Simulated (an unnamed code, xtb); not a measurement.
# Relative energy of two structures of C2H7FGaN

Structure X is `[CH3][Ga]([NH2])[CH2]F`, a singlet and structure Y is a singlet given by its coordinates. Both are isolated molecules in the gas phase, relaxed with B3LYP-D3(BJ)/def2-SVP; the shapes shown needn't be the lowest conformers.

X (Å):

```xyz
12

C     0.0016    1.0194    1.1720
C     0.1680   -2.2917   -0.0217
F     0.7619   -2.5279    1.2188
Ga   -0.3246   -0.3607   -0.1977
N    -1.1366    0.1174   -1.7629
H    -0.3440    2.0111    0.8439
H    -0.5194    0.7553    2.1061
H     1.0773    1.0781    1.4023
H    -1.3494   -0.5128   -2.5292
H    -1.4366    1.0631   -1.9772
H    -0.7192   -2.9450   -0.1167
H     0.8750   -2.6007   -0.8140
```

Y (Å):

```
atom    x (Å)    y (Å)    z (Å)
   C   1.0455  -1.4306   1.4101
   C  -0.4672   0.7160  -0.8130
   F  -1.9304  -0.3242   1.4544
  Ga  -0.6170  -1.0105   0.4174
   N  -1.0821   0.6144  -1.9448
   H   1.3354  -0.5789   2.0463
   H   0.8901  -2.3032   2.0645
   H   1.8852  -1.6620   0.7345
   H  -1.2560  -1.9376  -0.7367
   H  -0.0633   1.7246  -0.6270
   H  -1.2100   1.3712  -2.6206
   H  -1.5005  -0.2962  -2.1764
```

Close contacts (Å): C1–Ga4 1.98, C2–Ga4 2.13, C2–N5 1.29, F3–Ga4 1.81, C1–H6 1.10, C1–H7 1.10, C1–H8 1.10, C2–H10 1.10, Ga4–H9 1.61, N5–H11 1.02, N5–H12 1.03.

Estimate E(Y) − E(X) at the level CCSD(T)/def2-SVP + ΔMP2/def2-TZVPP.

Not settled: CCSD(T)/def2-SVP + ΔMP2/def2-TZVPP gives E(Y) − E(X) = +0.245 eV, but this leans on the basis-set step: CCSD(T) alone gives +0.027 eV.

How the difference moves with the method:

```tsv
level	geometry	E(Y) − E(X) (eV)	departure from the last row (eV)	job, with rough time for the two
B3LYP-D3(BJ)/def2-SVP	B3LYP-D3(BJ)/def2-SVP	+0.130	−0.115	optimisation, 6.8 min
HF/def2-SVP	B3LYP-D3(BJ)/def2-SVP	−0.078	−0.323	part of the CCSD(T) run
MP2/def2-SVP	B3LYP-D3(BJ)/def2-SVP	+0.127	−0.118	part of the CCSD(T) run
CCSD(T)/def2-SVP	B3LYP-D3(BJ)/def2-SVP	+0.027	−0.218	single point
CCSD(T)/def2-SVP + ΔMP2/def2-TZVPP	B3LYP-D3(BJ)/def2-SVP	+0.245		single point, 2.3 min
```

HF/def2-SVP puts the two in the other order. The largest departure from CCSD(T)/def2-SVP + ΔMP2/def2-TZVPP is that of HF/def2-SVP, 0.323 eV. Levels run at GFN2-xTB geometries aren't shown. The last row adds to CCSD(T) the change of the MP2 difference between the two basis sets, here +0.218 eV, a large step that makes the value less sure.

With thermal terms from frequencies at re-optimised GFN2-xTB minima (ideal gas, soft modes damped towards free rotors, one conformer each, 298.15 K, 1 atm): on the last row, ΔE + ΔZPE = +0.189, ΔH = +0.176, ΔG = +0.203 eV.

The correlated steps freeze 13 core orbitals; the filled d shell of Ga is correlated, in a basis made for valence electrons. Programs: unnamed code, xtb 6.7.1; the last row on 2 threads of AMD EPYC (Zen 3) on a shared host.

Wall times with 12 atoms in the input: unnamed code (10 runs), 0.75 s to 4.8 min each. They ran on 2 threads of AMD EPYC (Zen 3). The times give a sense of scale. The machines were shared, and the unnamed code was a development build.
